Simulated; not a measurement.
One elementary step

Start structure (CH11NOSi, singlet), relaxed at PBE0-D4/def2-TZVP:

```json
{"atom": "Si1", "x (Å)": "-0.8469", "y (Å)": "-0.5762", "z (Å)": "-1.3990"}
{"atom": "C2", "x (Å)": "0.2911", "y (Å)": "-2.0301", "z (Å)": "-1.1398"}
{"atom": "H3", "x (Å)": "-0.1245", "y (Å)": "0.7195", "z (Å)": "-1.2559"}
{"atom": "H4", "x (Å)": "-1.9963", "y (Å)": "-0.5786", "z (Å)": "-0.4548"}
{"atom": "H5", "x (Å)": "-1.4139", "y (Å)": "-0.5914", "z (Å)": "-2.7795"}
{"atom": "H6", "x (Å)": "0.0771", "y (Å)": "3.0955", "z (Å)": "1.6957"}
{"atom": "N7", "x (Å)": "0.6301", "y (Å)": "2.3608", "z (Å)": "1.2723"}
{"atom": "H8", "x (Å)": "0.2923", "y (Å)": "0.5483", "z (Å)": "1.6932"}
{"atom": "O9", "x (Å)": "0.1653", "y (Å)": "-0.4198", "z (Å)": "1.7687"}
{"atom": "H10", "x (Å)": "0.6951", "y (Å)": "-1.9861", "z (Å)": "-0.1271"}
{"atom": "H11", "x (Å)": "-0.2483", "y (Å)": "-2.9714", "z (Å)": "-1.2684"}
{"atom": "H12", "x (Å)": "1.1148", "y (Å)": "-2.0113", "z (Å)": "-1.8571"}
{"atom": "H13", "x (Å)": "1.6054", "y (Å)": "2.5849", "z (Å)": "1.4274"}
{"atom": "H14", "x (Å)": "0.4651", "y (Å)": "2.3893", "z (Å)": "0.2728"}
{"atom": "H15", "x (Å)": "-0.7065", "y (Å)": "-0.5333", "z (Å)": "2.1513"}
```

The step: CH₆Si ([CH3][SiH3]) + H₂O + NH₃ → SiNH₅ ([NH2][SiH3]) + CH₄ + H₂O; bonds formed: Si1–N7, C2–H8, H6–O9; bonds broken: Si1–C2, H6–N7, H8–O9. Computed with an electronic-structure code (basis: def2-TZVPP and def2-QZVPP); correlated methods freeze the cores. Extrapolation: Hartree–Fock as exp(−7.88 √X), correlation as X^−2.97. Energies below are by CCSD(T) at an estimated basis limit (MP2 extrapolated from triple and quadruple zeta, plus CCSD(T) − MP2 in triple zeta).

Task: What are the electronic barrier and the energy of the step, from the start structure to the end structure? (To be estimated.)

Result: Computed: Barrier 56.75 kcal/mol; step energy -8.81 kcal/mol (downhill); reverse barrier, their difference, 65.56 kcal/mol. Barrier and step energy count from the start structure, the reverse barrier from the end structure.

The saddle point: One imaginary mode of 1185i cm⁻¹.
```json
{"pair": "Si1–N7", "start (Å)": "4.24", "saddle (Å)": "1.85", "end (Å)": "1.74"}
{"pair": "C2–H8", "start (Å)": "3.83", "saddle (Å)": "1.49", "end (Å)": "1.09"}
{"pair": "H6–O9", "start (Å)": "3.52", "saddle (Å)": "1.37", "end (Å)": "0.97"}
{"pair": "Si1–C2", "start (Å)": "1.86", "saddle (Å)": "2.48", "end (Å)": "4.29"}
{"pair": "H6–N7", "start (Å)": "1.01", "saddle (Å)": "1.15", "end (Å)": "1.99"}
{"pair": "H8–O9", "start (Å)": "0.98", "saddle (Å)": "1.17", "end (Å)": "2.60"}
```

Zero-point energy (harmonic, PBE0-D4): ZPE is 76.56 kcal/mol at the start and 74.82 kcal/mol at the saddle, so the barrier goes from 56.75 to 55.02 kcal/mol.

T1 diagnostic: at most 0.011.

Labels in which every atom is bracketed show which atoms are joined, not bond orders.

For scale, one of the runs: CCSD(T)/def2-TZVPP, 289 basis functions, launched by `dft run in.yaml --threads 8 --pin off --events-out ev --progress --plain --max-ram 19148MiB`. The run took 100 s on 8 CPU threads of an Arm Neoverse V2 (shared host), with 9.2 GiB of host memory at its peak.
